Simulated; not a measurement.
Problem. Neutral protactinium: order these configurations by energy. Method: scalar-relativistic Kohn-Sham, BLYP, spin-polarised, spherical densities, finite nucleus; Fermi nuclear charge, rms radius of each element as measured or else 0.836 A^(1/3) + 0.57 fm; computed with a radial shooting solver on a logarithmic mesh with Libxc functionals. Open shells are filled with parallel spins first. [Rn] 5f1 6d1 7s2 7p1; [Rn] 5f1 6d2 7s2; [Rn] 5f2 6d1 7s2; [Rn] 5f2 7s2 7p1; [Rn] 5f3 7s2.

Solution. From the lowest, in eV above it: [Rn] 5f2 6d1 7s2 0.000; [Rn] 5f3 7s2 0.657; [Rn] 5f1 6d2 7s2 1.030; [Rn] 5f2 7s2 7p1 1.716; [Rn] 5f1 6d1 7s2 7p1 3.520.

Run times: 5 timed runs behind this took 0.29 to 3.8 s of wall time each (median 0.29 s), on one thread (processor not recorded).
